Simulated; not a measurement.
# Molecular dynamics of ClH₃O₃Si

input.yaml

```yaml
crystal:
  periodic: [false, false, false]
  atoms:
    - { symbol: Si, position_ang: [-0.112941, -0.170671, 0.075629] }
    - { symbol: Cl, position_ang: [0.181535, 0.246979, 2.164422] }
    - { symbol: O, position_ang: [1.341349, -0.014092, -0.71185] }
    - { symbol: H, position_ang: [2.06281, -0.629165, -0.819552] }
    - { symbol: O, position_ang: [-1.213193, 0.913418, -0.535678] }
    - { symbol: H, position_ang: [-1.096275, 1.798961, -0.87126] }
    - { symbol: O, position_ang: [-0.6856, -1.721981, -0.082417] }
    - { symbol: H, position_ang: [-1.570484, -2.071948, -0.012494] }
basis:
  gaussian: { orbitals: "6-31G" }
hamiltonian:
  xc: { name: BHLYP }
  dispersion: d4
md:
  timestep: 4.0
  n_steps: 40
  ensemble: nvt_nose_hoover
  temperature: 300.0
  initial_velocities: maxwell_boltzmann
  seed: 681330
  nose_hoover: { tau: 300.0, chain_length: 1 }
```

Launched with:

```bash
$ dft run input.yaml --threads 1 --pin off --max-ram 2048MiB --backend cpu --events-out ev --progress --plain --runs-dir out
```

It starts from a relaxed structure.

Output, in part (step lines, the closing report, with atoms numbered from 0):

```
md step     0: t =     0.00 fs  T =   300.0 K  F+E_penalty+E_count = -26586.90453065 eV  E_kin = 0.232668 eV  conserved = -26586.67186266 eV  (24 SCF iters)
[... lines left out ...]
Total energy: -26562.68475727 eV, -976.1606599951 hartree
Atom 0 at    -0.436304    -0.218349     0.272150 Å, force    -0.282122    -0.119293    -0.387773 eV/Å
Atom 1 at     0.214002     0.285260     2.257889 Å, force    -0.045310    -0.011009    -0.177223 eV/Å
Atom 2 at     0.981640    -0.143018    -0.832595 Å, force    -0.141219     0.618964     0.039753 eV/Å
Atom 3 at     9.347985   -10.037225    -1.758202 Å, force    -0.005403     0.006720     0.000395 eV/Å
Atom 4 at    -1.989448    -0.006522    -0.168112 Å, force     0.709348    -0.070392     0.231860 eV/Å
Atom 5 at     3.304556    26.436015    -8.947359 Å, force     0.000018    -0.003083     0.000780 eV/Å
Atom 6 at     0.616791    -1.543352    -0.318967 Å, force    -0.285048    -0.445645     0.295425 eV/Å
Atom 7 at    -8.030275    -3.506389     0.076640 Å, force     0.049736     0.023737    -0.003216 eV/Å
Dipole moment:     0.437684     1.460153    -1.240292 e Å
```

The steps, from the saved trajectory:

```json
{"time (fs)": "0", "T (K)": "300", "potential energy less start (eV)": "0.000", "conserved less start (meV/atom)": "0.00"}
{"time (fs)": "4", "T (K)": "3877", "potential energy less start (eV)": "1.034", "conserved less start (meV/atom)": "476.15"}
{"time (fs)": "8", "T (K)": "17731", "potential energy less start (eV)": "14.765", "conserved less start (meV/atom)": "3544.42"}
{"time (fs)": "12", "T (K)": "31625", "potential energy less start (eV)": "25.053", "conserved less start (meV/atom)": "6247.22"}
{"time (fs)": "16", "T (K)": "27927", "potential energy less start (eV)": "26.028", "conserved less start (meV/atom)": "6187.43"}
{"time (fs)": "20", "T (K)": "25245", "potential energy less start (eV)": "26.092", "conserved less start (meV/atom)": "6178.79"}
{"time (fs)": "24", "T (K)": "22117", "potential energy less start (eV)": "26.250", "conserved less start (meV/atom)": "6179.52"}
{"time (fs)": "28", "T (K)": "18797", "potential energy less start (eV)": "26.465", "conserved less start (meV/atom)": "6181.06"}
{"time (fs)": "32", "T (K)": "15738", "potential energy less start (eV)": "26.542", "conserved less start (meV/atom)": "6180.96"}
{"time (fs)": "36", "T (K)": "13087", "potential energy less start (eV)": "26.476", "conserved less start (meV/atom)": "6180.62"}
{"time (fs)": "40", "T (K)": "10866", "potential energy less start (eV)": "26.300", "conserved less start (meV/atom)": "6181.03"}
{"time (fs)": "44", "T (K)": "9104", "potential energy less start (eV)": "25.980", "conserved less start (meV/atom)": "6180.73"}
{"time (fs)": "48", "T (K)": "7615", "potential energy less start (eV)": "25.623", "conserved less start (meV/atom)": "6176.28"}
{"time (fs)": "52", "T (K)": "6211", "potential energy less start (eV)": "25.475", "conserved less start (meV/atom)": "6180.14"}
{"time (fs)": "56", "T (K)": "5343", "potential energy less start (eV)": "25.050", "conserved less start (meV/atom)": "6179.30"}
{"time (fs)": "60", "T (K)": "4773", "potential energy less start (eV)": "24.451", "conserved less start (meV/atom)": "6171.67"}
{"time (fs)": "64", "T (K)": "3765", "potential energy less start (eV)": "24.375", "conserved less start (meV/atom)": "6169.82"}
{"time (fs)": "68", "T (K)": "2552", "potential energy less start (eV)": "24.726", "conserved less start (meV/atom)": "6174.73"}
{"time (fs)": "72", "T (K)": "1868", "potential energy less start (eV)": "24.814", "conserved less start (meV/atom)": "6175.20"}
{"time (fs)": "76", "T (K)": "1619", "potential energy less start (eV)": "24.608", "conserved less start (meV/atom)": "6169.75"}
{"time (fs)": "80", "T (K)": "1194", "potential energy less start (eV)": "24.643", "conserved less start (meV/atom)": "6168.94"}
{"time (fs)": "84", "T (K)": "730", "potential energy less start (eV)": "24.844", "conserved less start (meV/atom)": "6173.70"}
{"time (fs)": "88", "T (K)": "718", "potential energy less start (eV)": "24.685", "conserved less start (meV/atom)": "6171.52"}
{"time (fs)": "92", "T (K)": "852", "potential energy less start (eV)": "24.387", "conserved less start (meV/atom)": "6167.83"}
{"time (fs)": "96", "T (K)": "706", "potential energy less start (eV)": "24.338", "conserved less start (meV/atom)": "6167.66"}
{"time (fs)": "100", "T (K)": "446", "potential energy less start (eV)": "24.438", "conserved less start (meV/atom)": "6169.77"}
{"time (fs)": "104", "T (K)": "378", "potential energy less start (eV)": "24.400", "conserved less start (meV/atom)": "6169.14"}
{"time (fs)": "108", "T (K)": "394", "potential energy less start (eV)": "24.287", "conserved less start (meV/atom)": "6166.67"}
{"time (fs)": "112", "T (K)": "259", "potential energy less start (eV)": "24.327", "conserved less start (meV/atom)": "6167.12"}
{"time (fs)": "116", "T (K)": "105", "potential energy less start (eV)": "24.422", "conserved less start (meV/atom)": "6168.70"}
{"time (fs)": "120", "T (K)": "109", "potential energy less start (eV)": "24.392", "conserved less start (meV/atom)": "6168.02"}
{"time (fs)": "124", "T (K)": "167", "potential energy less start (eV)": "24.308", "conserved less start (meV/atom)": "6166.88"}
{"time (fs)": "128", "T (K)": "154", "potential energy less start (eV)": "24.285", "conserved less start (meV/atom)": "6166.88"}
{"time (fs)": "132", "T (K)": "111", "potential energy less start (eV)": "24.295", "conserved less start (meV/atom)": "6167.42"}
{"time (fs)": "136", "T (K)": "115", "potential energy less start (eV)": "24.267", "conserved less start (meV/atom)": "6167.22"}
{"time (fs)": "140", "T (K)": "134", "potential energy less start (eV)": "24.219", "conserved less start (meV/atom)": "6166.45"}
{"time (fs)": "144", "T (K)": "97", "potential energy less start (eV)": "24.224", "conserved less start (meV/atom)": "6166.45"}
{"time (fs)": "148", "T (K)": "41", "potential energy less start (eV)": "24.259", "conserved less start (meV/atom)": "6167.07"}
{"time (fs)": "152", "T (K)": "39", "potential energy less start (eV)": "24.250", "conserved less start (meV/atom)": "6166.85"}
{"time (fs)": "156", "T (K)": "57", "potential energy less start (eV)": "24.223", "conserved less start (meV/atom)": "6166.40"}
{"time (fs)": "160", "T (K)": "48", "potential energy less start (eV)": "24.220", "conserved less start (meV/atom)": "6166.51"}
```

The run went to its last step. The conserved energy changed by up to 6200 meV per atom, so the integration failed: the time step of 4 fs is too long for the fastest motions that this run met, and the later frames carry no physical meaning.

Parted: O3–H4 0.95 → 12.99 Å, O5–H6 0.95 → 28.36 Å, O7–H8 0.95 → 8.88 Å. It ends as ClO3Si + H + H + H. Pairs count as bonded within 1.25 times the sum of covalent radii (0.12 Å more for H–H).

Last frame:

```xyz
8
Properties=species:S:1:pos:R:3
Si -0.436 -0.218 0.272
Cl 0.214 0.285 2.258
O 0.982 -0.143 -0.833
H 9.348 -10.037 -1.758
O -1.989 -0.006 -0.168
H 3.305 26.436 -8.947
O 0.617 -1.543 -0.319
H -8.030 -3.506 0.077
```

Run time: 3.5 min on 1 thread of Arm Neoverse V2 (shared host), peak memory 0.14 GiB.
